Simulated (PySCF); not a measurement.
C5H7F, SMILES C[C@@H]1C=C[C@@H]1F.

Geometry optimised at B3LYP-D3(BJ)/def2-SVP. The structure was generated by enumeration; whether it is a known compound was not checked.

Vertical ionisation energy (IE) and electron affinity (EA) in eV. Rows of orbital energies are one-electron estimates. Where ΔSCF, EOM or ADC give a negative EA the extra electron is unbound and the value depends on the basis.

```tsv
level	IE	EA
−ε(HOMO), −ε(LUMO), PBE0/def2-TZVP (PySCF)	7.70	0.19
−ε(HOMO), −ε(LUMO), PBE/def2-TZVP (PySCF)	6.55	1.24
```
